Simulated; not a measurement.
Ionisation of the seaborgium ion Sg2+, [Rn] 5f14 6d3 7s1, to [Rn] 5f14 6d3 as the strength of local exchange is varied. Calculated with a radial shooting solver on a logarithmic mesh with Libxc functionals: Dirac Kohn-Sham, Slater X-alpha exchange (alpha = 2/3 is LDA exchange), no correlation, spin-unpolarised, spherical densities, finite nucleus; open shells fill j = l - 1/2 first; Fermi nuclear charge, rms radius 5.97 fm (estimated from 0.836 A^(1/3) + 0.57 fm).

| alpha | E(Sg2+) (hartree) | exchange (hartree) | IE (eV) | -e of the level emptied (eV) | <r> of it (bohr) |
|---|---|---|---|---|---|
| 0.559 | -40617.4009 | -499.3674 | 23.637 | 19.669 (7s1/2) | 2.747 |
| 0.56 | -40618.2942 | -500.2723 | 23.646 | 19.678 (7s1/2) | 2.747 |
| 0.573 | -40629.9094 | -512.0388 | 23.767 | 19.795 (7s1/2) | 2.741 |
| 0.652 | -40700.5687 | -583.6920 | 24.506 | 20.516 (7s1/2) | 2.704 |
| 0.667 | -40713.9995 | -597.3260 | 24.647 | 20.654 (7s1/2) | 2.698 |
| 0.808 | -40840.4749 | -725.9357 | 25.996 | 21.978 (7s1/2) | 2.635 |
| 0.905 | -40927.7196 | -814.8846 | 26.943 | 22.913 (7s1/2) | 2.593 |
| 0.955 | -40972.7665 | -860.8850 | 27.438 | 23.401 (7s1/2) | 2.572 |

NIST Atomic Spectra Database: 25.8 +/- 0.5 eV (semi-empirical). The Delta-SCF value meets it near alpha = 0.79. Spin polarisation and multiplet splitting are left out, so open shells lie too high by an amount that depends on their filling.

Beside tabulated values, note that spin-unpolarised runs miss the spin-polarisation part of the exchange energy of open shells.

Cost: 16 timed runs behind this took 0.26 to 0.28 s of wall time each (median 0.27 s), on one thread (processor not recorded).
